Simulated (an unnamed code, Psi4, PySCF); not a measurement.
C$_{3}$H$_{4}$N$_{2}$, triplet (typed; the unrestricted solution is spin-contaminated), geometry from GFN2-xTB (a higher spin typed on purpose: for a closed-shell molecule this is an excited state). Base run: CCSD(T)/STO-3G run with PySCF.

Here is a job for PySCF.
```python
from pyscf import gto, scf, cc

mol = gto.Mole()
mol.atom = '''
    C    -0.826036   -0.825580   -0.061835
    C    -0.911921    0.547286   -0.412688
    N     0.257584    1.152670    0.039121
    C     1.138789    0.011095    0.258581
    N     0.354781   -1.129169    0.397140
    H    -1.622847   -1.544928   -0.113094
    H    -1.725997    1.108485   -0.825513
    H     0.625005    1.950911   -0.464463
    H     2.032294   -0.075780   -0.355108
'''
mol.basis = 'sto-3g'
mol.charge = 0
mol.spin = 2
mol.verbose = 3
mol.build()

mf = scf.UHF(mol)
mf.kernel()

mycc = cc.CCSD(mf)
mycc.kernel()
et = mycc.ccsd_t()
print('E(CCSD(T)) = %.10f' % (mycc.e_tot + et))
```

The same geometry, method and basis name were run in the unnamed code and Psi4 and PySCF, at each program's defaults and at the settings that a row names. The base is PySCF at its defaults. Differences at the defaults can come from grids, fitting, cores and function types together.

| code and settings | ΔE vs base (µEh) | basis functions | E (Eh) | SCF cycles |
|---|---|---|---|---|
| PySCF, defaults (exact integrals, spherical functions, all electrons correlated) | 0.0 | 29 | -222.18727 | 17 |
| Psi4, defaults (exact integrals, spherical functions, all electrons correlated) | -0.2 | 29 | -222.18727 | 19 |
| unnamed code, defaults (factorised integrals, spherical functions, frozen core) | 1550 | 29 | -222.18572 | - |
| PySCF, frozen core | 1529 | 29 | -222.18574 | 17 |
| Psi4, exact integrals, spherical functions, frozen core | 1529 | 29 | -222.18574 | 19 |
| unnamed code, high accuracy, frozen core | 1529 | 29 | -222.18574 | - |

Open shells are given as the SCF converged; they aren't shown to be the lowest states, and a large step between rows can be another state.
